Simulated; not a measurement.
The gradient vanishes at this geometry of Cl3Si.

```xyz
4

Cl     1.8814    -0.4329    -0.3021
Si     0.0328    -0.0115     0.5142
Cl    -1.3371    -1.4203    -0.1184
Cl    -0.5772     1.8646    -0.0935
```
Charge 0, spin multiplicity 2.

### Question
A frequency calculation with PBE/def2-TZVP, unrestricted follows. What does it show?

### Answer
Minimum. Vibrational wavenumbers (cm⁻¹): 154, 154, 226, 447, 559, 559. At this point <S²> = 0.75.
